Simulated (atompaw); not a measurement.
## Pseudopotential generation for zirconium (Zr): PAW (atompaw), PBE, scalar-relativistic.

* Element: zirconium (Zr)
* Generator: atompaw 4.2.0.5
* Type: PAW
* Functional: PBE
* Relativity: scalar-relativistic
* Frozen core: [Kr]
* Valence charge: 4
* Reference configuration: 4d2 5s2 5p0
* Partial waves: 5s (bound): rc 3.00 bohr; 5s channel at 0.2 Ry: rc 3.00 bohr; 5p (bound, empty): rc 3.00 bohr; 5p channel at 0.25 Ry: rc 3.00 bohr; 4d (bound): rc 3.00 bohr; 4d channel at 1.75 Ry: rc 3.00 bohr
* Local potential: troulliermartins scheme with l = 3 at -0.5 Ry, radius 2.85 bohr
* Core correction: smooth core density matched at 2.40 bohr
* Augmentation charge: gaussian compensation charge, radius 2.60 bohr; PAW radius 3.00 bohr; waves and projectors: modrrkj vanderbiltortho

All-electron outer shells of the reference configuration (PBE, scalar-relativistic, ld1.x):

```csv
shell,level (eV),outermost node (bohr),outermost maximum (bohr)
4s,-54.50,0.55,1.08
4p,-32.46,0.56,1.17
5s,-4.44,1.47,3.15
4d,-3.60,0.58,1.59
5p,-1.47,1.70,4.15
```

(1) Is a potential produced?

Answers

(1) No. atompaw 4.2.0.5 stopped with "atompaw: The overlap operator has at least one negative eigenvalue!": the overlap operator built from these waves and projectors is not positive definite.

Timing: the atompaw run behind this lasted 21 s of wall time on one thread (processor not recorded).
